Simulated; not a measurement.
Valence configurations of Db I (all share [Rn]). Method: scalar-relativistic Kohn-Sham, BLYP, spin-polarised, spherical densities, finite nucleus; open shells are filled with parallel spins first (spin-orbit coupling, left out, can overturn this in heavy ions); Fermi nuclear charge, rms radius 5.96 fm (estimated from 0.836 A^(1/3) + 0.57 fm); computed with a radial shooting solver on a logarithmic mesh with Libxc functionals. Energies are relative to 5f14 6d3 7s2; eigenvalues in eV for spin up.

valence               E (eV)  moment (Bohr magnetons)    e(5f)    e(6d)   e(7p)    e(7s)
5f14 6d3 7s2           0.000                        3  -23.070   -3.208       -   -6.611
5f14 6d4 7s1           2.136                        5  -21.949   -2.850       -   -6.510
5f14 6d3 7s1.5 7p0.5   2.157                        4  -23.975   -4.036  -1.707   -7.361
5f14 6d2 7s2 7p1       2.550                        3  -26.222   -5.311  -2.174   -8.235
5f14 6d3 7s1 7p1       4.269                        5  -24.809   -4.792  -2.124   -8.043
5f14 6d5               5.848                        5  -21.168   -2.515       -        -
5f13 6d4 7s2          21.528                        5  -28.571   -4.215       -   -7.002
5f13 6d3 7s2 7p1      25.167                        5  -31.953   -6.555  -2.245   -8.753
5f12 6d5 7s2          46.754                        7  -34.127   -5.211       -   -7.327
5f12 6d3 7s2 7p2      57.682                        7  -41.261  -10.148  -3.204  -10.846

NIST lists [Rn] 5f14 6d3 7s2 as the ground configuration; this level of theory agrees among the configurations tried. The energies are those of spherical high-spin densities, not of single terms.

Time and hardware: 10 timed runs behind this needed 0.56 to 0.64 s of wall time each (median 0.59 s), on one thread (processor not recorded).
